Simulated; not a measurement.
Cr3+, 21 electrons, occupied as [Ar] 3d3.

Calculated with a radial shooting solver on a logarithmic mesh with Libxc functionals: scalar-relativistic Kohn-Sham, LDA (Slater exchange, Perdew-Zunger correlation), spin-unpolarised, spherical densities, point nucleus.

Energy parts (eV):
part                      energy
total                 -28476.021
kinetic                28752.566
electron-nucleus      -67194.193
Hartree                11201.397
exchange-correlation   -1235.792

Orbitals (lengths in bohr, moments of r in powers of bohr; r(90%) holds 90 % of the orbital's charge):
[
 {"orbital": "1s", "occ.": "2", "eigenvalue (eV)": "-5906.452", "r(90%)": "0.114", "<r>": "0.06367", "<r^2>": "0.005452"},
 {"orbital": "2s", "occ.": "2", "eigenvalue (eV)": "-706.0517", "r(90%)": "0.456", "<r>": "0.2939", "<r^2>": "0.1021"},
 {"orbital": "2p", "occ.": "6", "eigenvalue (eV)": "-600.7978", "r(90%)": "0.427", "<r>": "0.2602", "<r^2>": "0.08339"},
 {"orbital": "3s", "occ.": "2", "eigenvalue (eV)": "-112.3197", "r(90%)": "1.33", "<r>": "0.8896", "<r^2>": "0.9118"},
 {"orbital": "3p", "occ.": "6", "eigenvalue (eV)": "-83.6996", "r(90%)": "1.44", "<r>": "0.9391", "<r^2>": "1.035"},
 {"orbital": "3d", "occ.": "3", "eigenvalue (eV)": "-39.3916", "r(90%)": "1.84", "<r>": "1.105", "<r^2>": "1.524"}
]

The highest occupied level is 3d at -39.392 eV. Summed over all electrons, <r^2> = 13.32 bohr^2, which gives a Langevin (diamagnetic) susceptibility term of -10.5 x 10^-6 cm^3/mol. The density falls to 0.001 e/bohr^3 at r = 2.79 bohr.

The calculation behind this took 0.07 s (wall time) on one thread (processor not recorded).
